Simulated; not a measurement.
ScCl porphine (C20H12ClN4Sc), 38 atoms. Hardware: 2 threads of AMD EPYC 7R13 on a shared host and a share (18 GiB) of an NVIDIA H100 80GB HBM3.

Correlated methods freeze 34 core orbitals; core or outer-core shells of Sc are correlated, in sets that lack core-valence functions. Single mean-field runs in def2-SVP, def2-TZVP are fitted with def2-universal-jkfit.

Question: How many basis functions does each of these runs have, and roughly what does it cost? BLYP-D4/def2-TZVP, charge -1 doublet at the geometry of the charge 0 singlet, energy, from earlier orbitals; PBE-D4/def2-TZVP, charge -1 doublet at the geometry of the charge 0 singlet, energy, from earlier orbitals; PBE0-D4/def2-TZVP, charge 0 singlet, energy, from earlier orbitals; PBE-D4/def2-TZVP, charge 0 triplet at the geometry of the charge 0 singlet, energy, from earlier orbitals; MP2/def2-SVP, charge 0 singlet, energy, from earlier orbitals; PBE-D4/def2-SVP, charge 0 singlet, energy, from earlier orbitals; BLYP-D4/def2-TZVP, charge 0 singlet, energy and forces, from earlier orbitals; PBE0-D4/def2-TZVP, charge -1 doublet at the geometry of the charge 0 singlet, energy; LDA (SPW92)/def2-TZVP, charge 0 singlet, energy, from earlier orbitals; PBE-D4/def2-SVP, charge 0 singlet, relaxation, 6 steps; RPA@PBE/def2-SVP, charge 0 singlet, energy, from earlier orbitals; PBE-QIDH/def2-TZVP, charge 0 singlet, energy, from earlier orbitals.

Answer: Other jobs shared the machine, so times can vary by a factor of up to 3.

| run | functions | fitting or Cholesky vectors | wall time | peak host memory (GiB) |
| --- | --- | --- | --- | --- |
| PBE-D4/def2-SVP, charge 0 singlet, energy, from earlier orbitals | 445 | 2416 | 3.1 s | 0.85 |
| LDA (SPW92)/def2-TZVP, charge 0 singlet, energy, from earlier orbitals | 898 | 2416 | 4.5 s | 1.1 |
| PBE0-D4/def2-TZVP, charge 0 singlet, energy, from earlier orbitals | 898 | 2416 | 4.6 s | 1.1 |
| MP2/def2-SVP, charge 0 singlet, energy, from earlier orbitals | 445 | 4650 | 6 s | 1.1 |
| RPA@PBE/def2-SVP, charge 0 singlet, energy, from earlier orbitals | 445 | 4650 | 7 s | 2.6 |
| BLYP-D4/def2-TZVP, charge 0 singlet, energy and forces, from earlier orbitals | 898 | 2416 | 8.1 s | 1.2 |
| PBE-QIDH/def2-TZVP, charge 0 singlet, energy, from earlier orbitals | 898 | 2416 | 9 s | 6 |
| PBE-D4/def2-TZVP, charge -1 doublet at the geometry of the charge 0 singlet, energy, from earlier orbitals | 898 | 2416 | 9.6 s | 1.6 |
| BLYP-D4/def2-TZVP, charge -1 doublet at the geometry of the charge 0 singlet, energy, from earlier orbitals | 898 | 2416 | 10 s | 1.6 |
| PBE0-D4/def2-TZVP, charge -1 doublet at the geometry of the charge 0 singlet, energy | 898 | 2416 | 14 s | 1.6 |
| PBE-D4/def2-TZVP, charge 0 triplet at the geometry of the charge 0 singlet, energy, from earlier orbitals | 898 | 2416 | 14 s | 1.6 |
| PBE-D4/def2-SVP, charge 0 singlet, relaxation, 6 steps | 445 | 2416 | 23 s | 0.9 |
